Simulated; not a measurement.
Results at the PBE0-D4/def2-TZVP geometry: HOMO energy (PBE/def2-TZVPP) -6.96 eV; LUMO energy (PBE0/def2-TZVPP) -0.46 eV; size of the dipole moment (B3LYP/def2-TZVPP) 1.14 D.

Each molecule was computed in one conformer, which needn't be the lowest.

**Question.** Which molecule gave them?
A. `F[SiH]([SiH3])C[SiH3]`
B. `BCN[SiH2]C`
C. `FC[SiH]([SiH3])[SiH3]`
D. `[SiH3][C](=S)[GeH3]`

**Answer.** A. The others give `BCN[SiH2]C`: -5.40, -1.41, 0.53; `FC[SiH]([SiH3])[SiH3]`: -6.86, -0.43, 1.48; `[SiH3][C](=S)[GeH3]`: -5.17, -3.09, 1.29.

B3LYP here is the variant with VWN-RPA as its local correlation; programs differ in this.

Wall times of runs on species here: PBE0-D4/def2-TZVP relaxation (4 runs), 13 s to 2.6 min each. They ran on 2 to 4 threads of AMD EPYC 7R13 or Arm Neoverse V1, plus one NVIDIA H100 GPU for 2 of the runs. Shared hosts and GPUs; development build.
